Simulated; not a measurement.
Reactions of C2H8AlFSi (`C[CH]([AlH2])[SiH2]F`).

Calculated with an electronic-structure code (gas phase, PBE0-D4/def2-TZVP geometries, no zero-point term in ΔE). CBS: MP2 limit from def2 TZ/QZ plus the TZ coupled-cluster correction, frozen cores. This one scheme is used for every species. DFT in def2-TZVPP. One conformer a species, not always the lowest. Close contacts that the SMILES don't draw, and that count in the energies: F···Al 2.07 Å in `C[CH]([AlH2])[SiH2]F`; H···Al 2.01 Å in `B[CH](B)[AlH2]`.

```tsv
reaction	revPBE-D4 (kJ/mol)	CCSD(T)/CBS(def2) (kJ/mol)
`C[CH]([AlH2])[SiH2]F` + `[SiH3]S` → `F[SiH2]S[SiH3]` + `C[CH2][AlH2]`	-40	-38
`C[CH]([AlH2])[SiH2]F` + `N=C=O` → `O=C=[N][AlH2]` + `CC[SiH2]F`	-119	-132
`C[CH]([AlH2])[SiH2]F` + `N[Si](F)(Cl)Cl` → `F[SiH2]N[Si](F)(Cl)Cl` + `C[CH2][AlH2]`	-34	-40
`C[CH]([AlH2])[SiH2]F` + `C1C[SiH2]1` → `[AlH2][CH]1C[SiH2]1` + `CC[SiH2]F`	-11	-11
`C[CH]([AlH2])[SiH2]F` + `[OH][Al]([OH])[OH]` → `C[O][Al]([OH])[OH]` + `F[SiH2][CH2][AlH2]`	55	56
`C[CH]([AlH2])[SiH2]F` + `BCB` → `B[CH](B)[AlH2]` + `CC[SiH2]F`	-69	-61
```

Largest T1 diagnostic: 0.018, for `N=C=O`.

Wall times of runs on species here: PBE0-D4/def2-TZVP vibrational analysis (16 runs), 16 s to 8.5 min each. They ran on 2 to 4 threads of various AMD EPYC, Arm Neoverse and Intel Xeon processors (where recorded), plus one NVIDIA H100 GPU for 2 of the runs. Some shared hosts and GPUs; development build.
